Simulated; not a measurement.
Reactions of `CO[SiH2]CN`.

Gas-phase electronic energies from the program, PBE0-D4/def2-TZVP geometries. CCSD(T)/CBS is the MP2 limit (def2-TZVPP, def2-QZVPP) plus CCSD(T) − MP2 in def2-TZVPP, frozen cores. This one scheme is used for every species. For Ge, Se outer-core shells are correlated without core-valence functions, which leaves a few kJ/mol of doubt a bond. Scalar relativity is left out up to krypton. One conformer a species, not always the lowest.

Question: Order these by ΔE at CCSD(T)/CBS, lowest first. (Best estimate.)
A. `CO[SiH2]CN` + `Cl[SiH2][GeH3]` → `CO[SiH2][SiH2]Cl` + `N[CH2][GeH3]`
B. `CO[SiH2]CN` + `OC=[Se]` → `NCOC=[Se]` + `CO[SiH3]`
C. `CO[SiH2]CN` → `CN[SiH](C)O`
D. `CO[SiH2]CN` + H₂ → `CO[SiH3]` + CH₃NH₂
E. `CO[SiH2]CN` + `CS[SiH](Cl)Cl` → `CO[SiH2]SC` + `NC[SiH](Cl)Cl`
F. `CO[SiH2]CN` + `[SiH3][O][GeH2][SiH3]` → `CO[SiH2]O[SiH3]` + `N[CH2][GeH2][SiH3]`
G. `CO[SiH2]CN` + `N[SiH](N)O` → `NC[SiH2]N` + `CO[SiH](N)O`
H. `CO[SiH2]CN` + `[CH3][Al]([F])[F]` → `C[CH2][Al]([F])[F]` + `NC[SiH2]O`

Answer: C (-1.88 eV), F (-0.89 eV), H (-0.42 eV), D (-0.25 eV), E (-0.13 eV), G (0.00 eV), B (+0.12 eV), A (+0.38 eV).

Largest T1 diagnostic: 0.017, for `OC=[Se]`.

Wall times of runs on species here: PBE0-D4/def2-TZVP vibrational analysis (16 runs), 0.15 s to 8.4 min each. They ran on 2 to 4 threads of various AMD EPYC, Arm Neoverse and Intel Xeon processors (where recorded), plus one NVIDIA H100 GPU for one of the runs. Some shared hosts and GPUs; development build.
